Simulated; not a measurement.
A geometry optimisation was started from the structure below. C2H4Ga2 (intended: SMILES [GaH2][C]#[C][GaH2]), bond Ga1-H5 stretched by 1.4 A.

```xyz
8

Ga     2.3389     0.4202     0.7794
C      0.4444    -0.0010     0.2520
C     -0.6904    -0.2436    -0.0702
Ga    -2.5766    -0.6412    -0.6414
H      4.4436    -1.4267     0.5958
H      2.7280     2.0451     0.5025
H     -3.0578     0.2891    -1.9672
H     -3.6301    -0.4418     0.5491
```
Charge 0, spin multiplicity 1.

Calculation: PBE0/def2-TZVP, restricted.

After 14 energy evaluations the energy has fallen by 95.5 kcal/mol and the intended bonds are there. Against the start: Newly counted as bonds: Ga1–H5 (2.81 → 1.56 Å). The end point (D2d): minimum.

Final geometry:
Distances (Å): Ga1–C2 1.915, Ga1–H5 1.561, Ga1–H6 1.561, C2–C3 1.222, C3–Ga4 1.915, Ga4–H7 1.561, Ga4–H8 1.561; angles (°): C2–Ga1–H5 118.2, C2–Ga1–H6 118.2, H5–Ga1–H6 123.7, Ga1–C2–C3 180.0, C2–C3–Ga4 180.0, C3–Ga4–H7 118.1, C3–Ga4–H8 118.2, H7–Ga4–H8 123.7.

Bonds are judged by distance (1.2 times the sum of covalent radii, 1.32 for bridging hydrogen, 1.5 where pieces are held stiffly; atoms across a flat four-ring of two O, N, S or halogen bridges, and doubly bridged s-block atoms, are not joined).
